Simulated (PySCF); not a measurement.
Static polarisabilities and like-pair C6 coefficients by linear response at CAM-B3LYP/def2-SVPD (PySCF, frozen core in the response, non-relativistic, gas phase), PBE0-D3(BJ)/def2-SVP geometries, one conformer each; atomic units unless stated.

```tsv
label	species	α	C6
P	`C=C=C[C@H](C)OC`	82.4	2680
Q	`CCN[SiH2]N`	69.8	1979
R	`C1CCCOC=1C`	74.1	2376
S	`C1CC[C@H]2O[C@H]2C1`	69.3	2217
```

Task: Estimate the unlike-pair coefficients by the rule C6(AB) = 2·C6(AA)·C6(BB) / [C6(AA)·αB/αA + C6(BB)·αA/αB], and compare with the geometric mean.

Result: 
```
pair  combination rule  geometric mean  ratio
  PQ              2303            2303  1.000
  PR              2520            2523  0.999
  PS              2430            2437  0.997
  QR              2167            2168  1.000
  QS              2090            2095  0.998
  RS              2293            2295  0.999
```

The rule is exact for one-pole polarisabilities and never exceeds the geometric mean; the two meet where both partners have the same effective excitation energy. These unlike-pair values are estimates, not computed integrals.

Timing: 4 timed runs behind this (TDDFT CAM-B3LYP/def2-SVPD; inputs of 15 to 17 atoms) took 40 to 61 s of wall time each, on one thread of Arm Neoverse N1 (where recorded). Some hosts were shared with other jobs.
